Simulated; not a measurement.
Reactions of `CBCCO`.

Program: an electronic-structure code. Geometries: PBE0-D4/def2-TZVP. ΔE: electronic, gas phase. CCSD(T)/CBS is the MP2 limit (def2-TZVPP, def2-QZVPP) plus CCSD(T) − MP2 in def2-TZVPP, frozen cores. This one scheme is used for every species. Open shells (•) are unrestricted, without spin–orbit coupling. def2 core potentials past Kr. For Se, Te outer-core shells are correlated without core-valence functions, which leaves a few kJ/mol of doubt a bond. Scalar relativity is left out up to krypton. Each species was taken in one conformer, which may not be the lowest. Close contacts that the SMILES don't draw, and that count in the energies: O···B 1.67 Å in `BC(O)CC`.

```csv
reaction,CCSD(T)/CBS(def2) (eV)
`CBCCO` → `[CH2]BC`• + `[CH2]O`•,3.61
`CBCCO` + `CB(O)S` → `CB(O)SCO` + `CBC`,0.03
`CBCCO` + `NBN` → `CBNBN` + `CCO`,?
`CBCCO` + `NC[SiH3]` → `CBNC[SiH3]` + `CCO`,?
`CBCCO` + `[SiH3][TeH]` → `OC[SiH2][TeH]` + `CBC`,?
`CBCCO` + `N[SiH3]` → `OCCN[SiH3]` + `BC`,0.77
`CBCCO` → `BC(O)CC`,0.44
`CBCCO` + `OC=[Se]` → `CBOC=[Se]` + `CCO`,-1.30
`CBCCO` → `CBOCC`,-1.58
`CBCCO` + H–F → `CBCCF` + H₂O,-0.08
```

(1) Fill in the missing values. (An estimate is asked.)

Largest T1 diagnostic: 0.017, for `CBOC=[Se]`.

Results:

(1) The program gave: `CBCCO` + `NBN` → `CBNBN` + `CCO`: -1.30 eV; `CBCCO` + `NC[SiH3]` → `CBNC[SiH3]` + `CCO`: -1.54 eV; `CBCCO` + `[SiH3][TeH]` → `OC[SiH2][TeH]` + `CBC`: -0.19 eV.

Wall times of runs on species here (2 to 15 atoms): PBE0-D4/def2-TZVPP single point (23 runs), 0.15 to 6 s each on 2 to 4 threads, plus one NVIDIA H100 GPU for one of the runs; PBE0-D4/def2-TZVP vibrational analysis (17 runs), 0.8 s to 5 min each on 2 to 4 threads. They ran on various AMD EPYC, Arm Neoverse and Intel Xeon processors (where recorded). Some hosts and some GPUs were shared with other jobs. The program was a development build.
